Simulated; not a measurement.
Sg4+, configuration [Rn] 5f14 6d1 6f1 (not the ground configuration).

All-electron calculation, scalar-relativistic Kohn-Sham, MS2 meta-GGA, spin-polarised, spherical densities, finite nucleus; open shells are filled with parallel spins first (spin-orbit coupling, left out, can overturn this in heavy ions); meta-GGA in the generalised Kohn-Sham scheme; Fermi nuclear charge, rms radius 5.97 fm (estimated from 0.836 A^(1/3) + 0.57 fm). Program: a radial shooting solver on a logarithmic mesh with Libxc functionals.

Energy parts (eV):
total: -1100699.39
kinetic: 1394616.66
electron-nucleus: -2873239.05
Hartree: 394522.30
exchange-correlation: -16599.30

Orbitals (lengths in bohr, moments of r in powers of bohr; r(max) is where P^2 peaks; r(90%) holds 90 % of the orbital's charge):
1s up: occ. 1; eigenvalue (eV) -165834.3; <r^2> 0.0001701; r(max) 0.006070; <1/r> 163.3; r(90%) 0.0205
1s down: occ. 1; eigenvalue (eV) -165834.3; <r^2> 0.0001701; r(max) 0.006070; <1/r> 163.3; r(90%) 0.0205
2s up: occ. 1; eigenvalue (eV) -32924.51; <r^2> 0.002490; r(max) 0.03811; <1/r> 38.58; r(90%) 0.0718
2s down: occ. 1; eigenvalue (eV) -32924.49; <r^2> 0.002490; r(max) 0.03811; <1/r> 38.58; r(90%) 0.0718
2p up: occ. 3; eigenvalue (eV) -25662.86; <r^2> 0.002455; r(max) 0.03432; <1/r> 29.09; r(90%) 0.0734
2p down: occ. 3; eigenvalue (eV) -25662.84; <r^2> 0.002455; r(max) 0.03432; <1/r> 29.09; r(90%) 0.0734
3s up: occ. 1; eigenvalue (eV) -8718.525; <r^2> 0.01607; r(max) 0.1093; <1/r> 13.94; r(90%) 0.174
3s down: occ. 1; eigenvalue (eV) -8718.522; <r^2> 0.01607; r(max) 0.1093; <1/r> 13.94; r(90%) 0.174
3p up: occ. 3; eigenvalue (eV) -6761.337; <r^2> 0.01853; r(max) 0.1161; <1/r> 11.35; r(90%) 0.189
3p down: occ. 3; eigenvalue (eV) -6761.328; <r^2> 0.01853; r(max) 0.1161; <1/r> 11.35; r(90%) 0.189
3d up: occ. 5; eigenvalue (eV) -5429.143; <r^2> 0.01570; r(max) 0.09581; <1/r> 10.31; r(90%) 0.179
3d down: occ. 5; eigenvalue (eV) -5429.120; <r^2> 0.01570; r(max) 0.09581; <1/r> 10.31; r(90%) 0.179
4s up: occ. 1; eigenvalue (eV) -2442.590; <r^2> 0.07220; r(max) 0.2424; <1/r> 6.103; r(90%) 0.361
4s down: occ. 1; eigenvalue (eV) -2442.558; <r^2> 0.07220; r(max) 0.2424; <1/r> 6.103; r(90%) 0.361
4p up: occ. 3; eigenvalue (eV) -1807.183; <r^2> 0.08857; r(max) 0.2665; <1/r> 5.118; r(90%) 0.402
4p down: occ. 3; eigenvalue (eV) -1807.158; <r^2> 0.08857; r(max) 0.2665; <1/r> 5.118; r(90%) 0.402
4d up: occ. 5; eigenvalue (eV) -1298.192; <r^2> 0.09561; r(max) 0.2690; <1/r> 4.598; r(90%) 0.425
4d down: occ. 5; eigenvalue (eV) -1298.161; <r^2> 0.09561; r(max) 0.2690; <1/r> 4.598; r(90%) 0.425
4f up: occ. 7; eigenvalue (eV) -804.9585; <r^2> 0.08821; r(max) 0.2284; <1/r> 4.249; r(90%) 0.421
4f down: occ. 7; eigenvalue (eV) -804.9264; <r^2> 0.08821; r(max) 0.2284; <1/r> 4.249; r(90%) 0.421
5s up: occ. 1; eigenvalue (eV) -626.1328; <r^2> 0.2866; r(max) 0.4876; <1/r> 2.854; r(90%) 0.712
5s down: occ. 1; eigenvalue (eV) -626.0277; <r^2> 0.2866; r(max) 0.4876; <1/r> 2.854; r(90%) 0.712
5p up: occ. 3; eigenvalue (eV) -419.6444; <r^2> 0.3765; r(max) 0.5516; <1/r> 2.385; r(90%) 0.821
5p down: occ. 3; eigenvalue (eV) -419.5492; <r^2> 0.3765; r(max) 0.5516; <1/r> 2.385; r(90%) 0.821
5d up: occ. 5; eigenvalue (eV) -240.0481; <r^2> 0.4957; r(max) 0.6101; <1/r> 2.022; r(90%) 0.956
5d down: occ. 5; eigenvalue (eV) -239.9654; <r^2> 0.4955; r(max) 0.6101; <1/r> 2.022; r(90%) 0.956
5f up: occ. 7; eigenvalue (eV) -75.6969; <r^2> 0.8640; r(max) 0.7029; <1/r> 1.527; r(90%) 1.32
5f down: occ. 7; eigenvalue (eV) -75.5053; <r^2> 0.8569; r(max) 0.7027; <1/r> 1.531; r(90%) 1.31
6s up: occ. 1; eigenvalue (eV) -136.1455; <r^2> 1.294; r(max) 0.9987; <1/r> 1.245; r(90%) 1.52
6s down: occ. 1; eigenvalue (eV) -135.7874; <r^2> 1.287; r(max) 0.9978; <1/r> 1.249; r(90%) 1.52
6p up: occ. 3; eigenvalue (eV) -85.3477; <r^2> 2.001; r(max) 1.211; <1/r> 0.9676; r(90%) 1.91
6p down: occ. 3; eigenvalue (eV) -84.5852; <r^2> 1.979; r(max) 1.207; <1/r> 0.9736; r(90%) 1.90
6d up: occ. 1; eigenvalue (eV) -44.3787; <r^2> 3.806; r(max) 1.594; <1/r> 0.6864; r(90%) 2.68
6d down: occ. 0; eigenvalue (eV) -43.0426; <r^2> 3.728; r(max) 1.581; <1/r> 0.6943; r(90%) 2.65
6f up: occ. 1; eigenvalue (eV) -19.4541; <r^2> 12.66; r(max) 2.971; <1/r> 0.3637; r(90%) 4.90
7s up: occ. 0; eigenvalue (eV) -42.5556; <r^2> 6.330; r(max) 2.221; <1/r> 0.5353; r(90%) 3.36
7s down: occ. 0; eigenvalue (eV) -40.8662; <r^2> 6.229; r(max) 2.212; <1/r> 0.5391; r(90%) 3.33
7p up: occ. 0; eigenvalue (eV) -30.7144; <r^2> 9.977; r(max) 2.820; <1/r> 0.4220; r(90%) 4.21
7d up: occ. 0; eigenvalue (eV) -20.0003; <r^2> 18.09; r(max) 3.869; <1/r> 0.3185; r(90%) 5.67
7f up: occ. 0; eigenvalue (eV) -11.2563; <r^2> 43.30; r(max) 6.336; <1/r> 0.2170; r(90%) 8.79

The highest occupied level is 6f up at -19.454 eV. The configuration is held as typed, so some empty levels lie below it. The density falls to 0.001 e/bohr^3 at r = 4.22 bohr.

Cost: the run behind this took 0.48 s on one thread (processor not recorded).
